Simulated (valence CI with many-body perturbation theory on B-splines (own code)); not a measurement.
Questions on Fm⁶⁷⁺

Computed by relativistic CI+MBPT: five valence electrons over a frozen Dirac-Fock core [Ar] 3d10, a basis of 9 s, 9 p, 8 d, 6 f, 3 g, 1 h functions for each j, with the one-electron correlation potential Σ1, the two-electron term Σ2, the three-electron term Σ3, Breit, model QED; selected CI, second order for the rest (own B-spline code, finite nucleus).

No measured spectrum was set against this ion. As an estimate, large intervals hold to a few tenths of a per cent, small ones and those within an open d or f shell to about a per cent. Among the levels kept, up to 540 cm⁻¹ of a level comes from second order outside the variational space, and about a tenth of that is noise between levels of different J, which matters for small intervals.

Levels are named by their leading jj configuration (3d3/2^4 stands for four electrons in 3d with j = 3/2), which in mixed levels can hold well under half, so a name can repeat and another be missing.

Rates and lifetimes use the calculated energies. Strong lines usually hold to 10 to 20 %, long lifetimes can be off by a factor of two.

What is the ground level?

(4s^2 4p1/2^2 4p3/2) J=3/2, composition 49 % 4s2.4p3 2P° + 27 % 4s2.4p3 2D° + 23 % 4s2.4p3 4S°, g = 1.332.

Name the longest-lived excited levels whose lifetime is computed, and their main decay.

(4s^2 4p1/2 4p3/2 4d5/2) J=9/2 at 836.4 eV lives 6.28 ns, mostly by E2 to (4s^2 4p1/2^2 4d5/2) J=5/2; (4s^2 4p1/2 4p3/2^2) J=5/2 at 489.7 eV lives 2.83 ns, mostly by M1 to (4s^2 4p1/2^2 4p3/2) J=3/2; (4s^2 4p1/2 4p3/2^2) J=1/2 at 500.4 eV lives 1.53 ns, mostly by M1 to (4s^2 4p1/2^2 4p3/2) J=3/2.

How well does LS coupling describe the low levels?

Among the lowest 20 levels the leading LS term, summed over configurations, holds 55 % on average. For single configurations the figures are 54 % in LS and 98 % in jj coupling. Terms mix most in the J = 5/2 level at 359.2 eV, where the leading one holds 36 %.

Among levels below 1130.7 eV, which E1 lines absorb most strongly from the ground level?

to (4s^2 4p1/2 4p3/2 4d3/2) J=5/2 at 1.627 nm, f = 0.858; to (4s^2 4p1/2 4p3/2 4d3/2) J=3/2 at 1.619 nm, f = 0.823; to (4s 4p1/2^2 4p3/2^2) J=3/2 at 1.817 nm, f = 0.347.

Where does the other parity begin?

At (4s^2 4p1/2^2 4d3/2) J=3/2, 250.8 eV.

The calculation behind this took 3.4 min of wall time on one thread of Arm Neoverse V2. The host was shared with other jobs.
